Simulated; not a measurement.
`C=N[SiH]([SiH3])Cl` + `OC[TeH]` → `[SiH3]OC[TeH]` + `C=N[SiH2]Cl`  (cleavage of the Si–Si bond)

Computed with an electronic-structure code on PBE0-D4/def2-TZVP structures; ΔE is electronic, products minus reactants. CCSD(T)/CBS adds triple-zeta CCSD(T) − MP2 to the extrapolated MP2 energy (def2 sets, frozen cores). DFT in def2-TZVPP. B3LYP here is the variant with VWN-RPA as its local correlation; programs differ in this. def2 core potentials past Kr. For Te outer-core shells are correlated without core-valence functions, which leaves a few kJ/mol of doubt a bond. Each species was taken in one conformer, which may not be the lowest.

**Question.** Is it downhill or uphill in electronic energy at CCSD(T)/CBS, and by how much? (An estimate is asked.)

**Answer.** The program gave: Downhill: ΔE = -85.7 kJ/mol.

**Question.** What do these levels give: PBE-D4, r2SCAN-D4, PBE0-D4, B3LYP-D4, ωB97M-V, r2SCAN, PBE0, B3LYP, HF/def2-TZVPP, MP2/def2-TZVPP, CCSD/def2-TZVPP, MP2/def2-QZVPP? (An estimate is asked.)

**Answer.** The program gave: PBE-D4 -59.2, r2SCAN-D4 -77.0, PBE0-D4 -66.6, B3LYP-D4 -83.4, ωB97M-V -87.7, r2SCAN -77.1, PBE0 -66.3, B3LYP -82.6, HF/def2-TZVPP -104.9, MP2/def2-TZVPP -94.0, CCSD/def2-TZVPP -88.7, MP2/def2-QZVPP -94.4 kJ/mol.

Largest T1 diagnostic among the species: 0.013.

In def2-TZVPP, CCSD(T) changes the Hartree–Fock value by +18.7 kJ/mol (the triples alone add +2.6 kJ/mol) and MP2 changes it by +10.9 kJ/mol. From PBE to PBE0 (25 % exact exchange), in def2-TZVPP and without D4, ΔE moves by −7.6 kJ/mol.

Wall-clock times of runs on species here (7 to 11 atoms): PBE-D4/def2-TZVPP single point (4 runs), 2.2 to 3 s each; r2SCAN-D4/def2-TZVPP single point (4 runs), 4.4 to 6 s each; MP2/def2-QZVPP single point (4 runs), 13 to 26 s each; CCSD(T)/def2-TZVPP single point (4 runs), 60 s to 3.2 min each. They ran on 2 to 4 threads of Arm Neoverse V1. The hosts were shared, so the times are rough. The program was a development build.
